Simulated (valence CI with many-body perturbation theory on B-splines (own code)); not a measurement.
Results of a calculation; reference values are marked as such.
## Energy levels of Ds⁶⁰⁺

Level of theory: relativistic CI+MBPT: four valence electrons over a frozen Dirac-Fock core [Kr] 4d10, a basis of 8 s, 8 p, 9 d, 9 f, 6 g, 3 h, 2 i functions for each j, with the one-electron correlation potential Σ1, the two-electron term Σ2, the three-electron term Σ3, Breit, model QED; selected CI, second order for the rest, scaled by the run's own slope (own B-spline code, finite nucleus).

The last digits are not significant, and no measured levels were compared; by estimate large intervals hold to a few tenths of a per cent, small ones and those within an open d or f shell to about a per cent. Only levels of the ground parity were solved; by the run's estimate the other parity begins above the list, which can be wrong where configurations are misplaced. The start configuration was taken from a lighter ion of the sequence.

Levels 1 to 45 of 63, with energies above the lowest level, (4f5/2^4) J=4. "Leading %" is the weight of the configuration and term that name the level; weights of strongly mixed levels are sums over their largest components and can fall short. In the jj column 3d3/2^4 stands for four electrons in 3d with j = 3/2.

| No. | Configuration | Term | J | E (cm⁻¹) | Leading % | g | Second component | Leading jj |
| --- | --- | --- | --- | --- | --- | --- | --- | --- |
| 1 | 4f4 | 3H | 4 | 0 | 41 | 0.794 | 33 % 4f4 5I | 4f5/2^4 (98 %) |
| 2 | 4f4 | 3F | 2 | 57420 | 40 | 0.848 | 16 % 4f4 3D | 4f5/2^4 (99 %) |
| 3 | 4f4 | 3P | 0 | 186710 | 60 |  | 25 % 4f4 5D | 4f5/2^4 (98 %) |
| 4 | 4f4 | 5I | 5 | 282750 | 64 | 0.947 | 29 % 4f4 3H | 4f5/2^3 4f7/2 (98 %) |
| 5 | 4f4 | 5I | 4 | 314620 | 37 | 0.939 | 20 % 4f4 3F | 4f5/2^3 4f7/2 (97 %) |
| 6 | 4f4 | 5F | 1 | 330200 | 56 | 0.280 | 36 % 4f4 3D | 4f5/2^3 4f7/2 (99 %) |
| 7 | 4f4 | 3K | 6 | 336280 | 44 | 0.958 | 23 % 4f4 5I | 4f5/2^3 4f7/2 (96 %) |
| 8 | 4f4 | 3L | 7 | 342740 | 38 | 0.973 | 33 % 4f4 3K | 4f5/2^3 4f7/2 (98 %) |
| 9 | 4f4 | 3G | 3 | 345740 | 47 | 0.934 | 20 % 4f4 5F | 4f5/2^3 4f7/2 (99 %) |
| 10 | 4f4 | 3M | 8 | 347090 | 35 | 0.984 | 27 % 4f4 1L | 4f5/2^3 4f7/2 (99 %) |
| 11 | 4f4 | 5G | 2 | 350030 | 38 | 0.785 | 17 % 4f4 3D | 4f5/2^3 4f7/2 (99 %) |
| 12 | 4f4 | 5G | 3 | 358210 | 35 | 1.071 | 34 % 4f4 3F | 4f5/2^3 4f7/2 (99 %) |
| 13 | 4f4 | 3P | 2 | 373480 | 30 | 1.265 | 21 % 4f4 1D | 4f5/2^3 4f7/2 (98 %) |
| 14 | 4f4 | 3I | 5 | 395080 | 24 | 1.034 | 24 % 4f4 1H | 4f5/2^3 4f7/2 (98 %) |
| 15 | 4f4 | 3F | 4 | 430100 | 30 | 1.095 | 26 % 4f4 1G | 4f5/2^3 4f7/2 (98 %) |
| 16 | 4f4 | 5D | 1 | 458470 | 56 | 1.490 | 44 % 4f4 3P | 4f5/2^3 4f7/2 (99 %) |
| 17 | 4f4 | 3H | 6 | 487980 | 29 | 1.031 | 25 % 4f4 1I | 4f5/2^3 4f7/2 (97 %) |
| 18 | 4f4 | 3G | 4 | 488390 | 24 | 1.057 | 21 % 4f4 3H | 4f5/2^3 4f7/2 (93 %) |
| 19 | 4f4 | 3H | 5 | 522390 | 27 | 1.072 | 25 % 4f4 3G | 4f5/2^3 4f7/2 (91 %) |
| 20 | 4f4 | 3F | 3 | 522510 | 28 | 1.114 | 18 % 4f4 3D | 4f5/2^3 4f7/2 (94 %) |
| 21 | 4f4 | 5D | 2 | 524310 | 29 | 1.215 | 19 % 4f4 3P | 4f5/2^3 4f7/2 (92 %) |
| 22 | 4f4 | 5I | 6 | 595840 | 64 | 1.021 | 22 % 4f4 3K | 4f5/2^2 4f7/2^2 (98 %) |
| 23 | 4f4 | 5I | 7 | 626810 | 45 | 1.041 | 32 % 4f4 3L | 4f5/2^2 4f7/2^2 (96 %) |
| 24 | 4f4 | 3M | 8 | 638780 | 39 | 1.051 | 34 % 4f4 3K | 4f5/2^2 4f7/2^2 (98 %) |
| 25 | 4f4 | 3H | 4 | 646580 | 25 | 0.992 | 22 % 4f4 5F | 4f5/2^2 4f7/2^2 (98 %) |
| 26 | 4f4 | 5I | 5 | 647860 | 22 | 1.077 | 20 % 4f4 3G | 4f5/2^2 4f7/2^2 (96 %) |
| 27 | 4f4 | 5F | 2 | 656270 | 61 | 0.978 | 32 % 4f4 1D | 4f5/2^2 4f7/2^2 (99 %) |
| 28 | 4f4 | 3G | 3 | 660570 | 43 | 0.961 | 27 % 4f4 5F | 4f5/2^2 4f7/2^2 (99 %) |
| 29 | 4f4 | 3P | 1 | 672140 | 62 | 1.001 | 27 % 4f4 5F | 4f5/2^2 4f7/2^2 (99 %) |
| 30 | 4f4 | 5S | 2 | 674720 | 43 | 1.323 | 21 % 4f4 1D | 4f5/2^2 4f7/2^2 (97 %) |
| 31 | 4f4 | 3M | 9 | 675030 | 74 | 1.027 | 26 % 4f4 3L | 4f5/2^2 4f7/2^2 (100 %) |
| 32 | 4f4 | 3L | 8 | 681540 | 58 | 1.007 | 35 % 4f4 1L | 4f5/2^2 4f7/2^2 (99 %) |
| 33 | 4f4 | 3F | 4 | 686190 | 41 | 1.201 | 20 % 4f4 5F | 4f5/2^2 4f7/2^2 (98 %) |
| 34 | 4f4 | 3P | 0 | 695460 | 89 |  | 10 % 4f4 5D | 4f5/2^2 4f7/2^2 (99 %) |
| 35 | 4f4 | 3I | 6 | 696730 | 42 | 1.022 | 33 % 4f4 3H | 4f5/2^2 4f7/2^2 (98 %) |
| 36 | 4f4 | 3H | 5 | 697640 | 35 | 1.025 | 28 % 4f4 3I | 4f5/2^2 4f7/2^2 (97 %) |
| 37 | 4f4 | 3F | 2 | 699120 | 38 | 0.720 | 30 % 4f4 5G | 4f5/2^2 4f7/2^2 (99 %) |
| 38 | 4f4 | 5G | 4 | 701180 | 39 | 1.088 | 16 % 4f4 1G | 4f5/2^2 4f7/2^2 (94 %) |
| 39 | 4f4 | 3D | 3 | 708320 | 36 | 1.153 | 36 % 4f4 3F | 4f5/2^2 4f7/2^2 (96 %) |
| 40 | 4f4 | 3I | 7 | 708780 | 35 | 1.028 | 31 % 4f4 1K | 4f5/2^2 4f7/2^2 (98 %) |
| 41 | 4f4 | 1I | 6 | 717330 | 33 | 1.056 | 27 % 4f4 3H | 4f5/2^2 4f7/2^2 (96 %) |
| 42 | 4f4 | 1N | 10 | 729490 | 60 | 1.030 | 40 % 4f4 3M | 4f5/2^2 4f7/2^2 (98 %) |
| 43 | 4f4 | 3H | 4 | 743260 | 40 | 1.088 | 29 % 4f4 3F | 4f5/2^2 4f7/2^2 (99 %) |
| 44 | 4f4 | 3H | 5 | 748180 | 29 | 1.054 | 22 % 4f4 3I | 4f5/2^2 4f7/2^2 (94 %) |
| 45 | 4f4 | 3K | 6 | 753270 | 41 | 1.061 | 27 % 4f4 5G | 4f5/2^2 4f7/2^2 (97 %) |

Where two levels of one J and parity lie close, their mixing, g and order are uncertain.

The ionisation energy to 4f3 4I°_9/2 of the next ion comes out as 3810.4 eV. All 63 levels together are meant to be complete up to 944800 cm⁻¹.

Time and hardware: the run behind this took 3.5 min of wall time on one thread of Intel Xeon at 2.3 GHz. The host was shared with other jobs, which can slow a run.
